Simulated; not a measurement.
Consider the formal exchange of groups at the Si–C bond: `N#C[SiH2]CF` + `FC(F)(F)Cl` → `N#C[SiH2]Cl` + `FCC(F)(F)F`.

Calculated with an electronic-structure code (gas phase, PBE0-D4/def2-TZVP geometries, no zero-point term in ΔE). CCSD(T)/CBS adds triple-zeta CCSD(T) − MP2 to the extrapolated MP2 energy (def2 sets, frozen cores). Functionals use def2-TZVPP. Each species was taken in one conformer, which may not be the lowest.

```
             level  ΔE (kcal/mol)  difference from CCSD(T)/CBS
         revPBE-D4          -33.3                          5.3
           BLYP-D4          -34.2                          4.4
            B97M-V          -37.7                          0.9
      CAM-B3LYP-D4          -37.4                          1.2
            B2PLYP          -37.8                          0.8
RPA@PBE/def2-TZVPP          -37.6                          1.0
       HF/def2-SVP          -43.9                         -5.3
     HF/def2-QZVPP          -42.8                         -4.2
    MP2/def2-QZVPP          -39.4                         -0.8
    CCSD/CBS(def2)          -39.5                         -0.9
       CCSD(T)/CBS          -38.6                            0
```

Largest T1 diagnostic among the species: 0.013.

From BLYP to BHLYP (50 % exact exchange), in def2-TZVPP and without D4, ΔE moves by −5.4 kcal/mol. In def2-TZVPP, CCSD(T) changes the Hartree–Fock value by +4.4 kcal/mol (the triples alone add +0.9 kcal/mol) and MP2 changes it by +3.5 kcal/mol.

CCSD(T)/CBS has its own doubt, a few kJ/mol and more with outer-core shells, so smaller differences from it don't rank the levels.

Wall-clock times of runs on species here (5 to 9 atoms): revPBE-D4/def2-TZVPP single point (4 runs), 1.2 to 2.8 s each; CAM-B3LYP-D4/def2-TZVPP single point (4 runs), 1.6 to 4.3 s each; B97M-V/def2-TZVPP single point (4 runs), 3.1 to 14 s each; CCSD(T)/def2-TZVPP single point (4 runs), 14 s to 2.5 min each. They ran on 2 to 4 threads of Arm Neoverse V2 (where recorded). Some hosts were shared with other jobs. The program was a development build.
